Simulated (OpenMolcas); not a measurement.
Nb4+ with 6 ligands (hydrogen cyanide (N-bound)) in octahedral coordination (Oh). Ligand basis ANO-RCC-VDZP.

| Property | Result |
| --- | --- |
| Program | OpenMolcas |
| Method | CASSCF |
| Basis | ANO-RCC-VTZP [7s6p4d2f1g] |
| Scalar Hamiltonian | DKH2, point nucleus |
| Active space | 1 electron in 5 orbitals (4d) |
| State averaging | 2S+1 = 2 even, 5 roots |
| Spin-orbit coupling | RASSI with atomic mean-field integrals over the reference wave functions |

All ligands move together. At R = 1.95 Å the first state of the same spin is 54264 cm-1, and at R = 2.18 Å it is 30914 cm-1.

Q: A third run gives 41339 cm-1. What distance was it run at?

A: With a power law R^-n the two known points give n = -ln(30914 / 54264) / ln(2.18 / 1.95) = 5.05. Then R = 1.95 × (54264 / 41339)^(1/5.05) = 2.058 Å. The run was at 2.06 Å, so the estimate is off by -0.002 Å.

An orbital triplet at a regular site is open to Jahn-Teller coupling, which can distort the site and quench the lowest spin-orbit gaps and is left out. With metal d orbitals alone the field can be off either way by tens of per cent. Ligand-to-metal charge-transfer states are missing. No π* orbital is active, which lowers the field, and the bond length is a model value, so 10Dq can be off either way by tens of per cent, and charge-transfer states below the high d-d states are missing. The least metal-like active orbital is 72 % on the metal (Löwdin) and no ligand orbital is active, so the numbers are rough (holds for R = 1.95). The least metal-like active orbital is 76 % on the metal (Löwdin) and no ligand orbital is active, so the numbers are rough (holds for R = 2.06). The least metal-like active orbital is 79 % on the metal (Löwdin) and no ligand orbital is active, so the numbers are rough (holds for R = 2.18). No measured value stands beside these numbers; the geometry was imposed, not optimised, and the real ion may take another.

Timing: 3 timed runs behind this (inputs of 19 atoms) needed 59 to 65 s of wall time each, on one thread of Arm Neoverse V1. Launch command: `OMP_NUM_THREADS=1 MOLCAS_MEM=2457 MOLCAS_PROJECT=a pymolcas a.inp > a.log`. The hosts were shared with other jobs, which can slow a run.
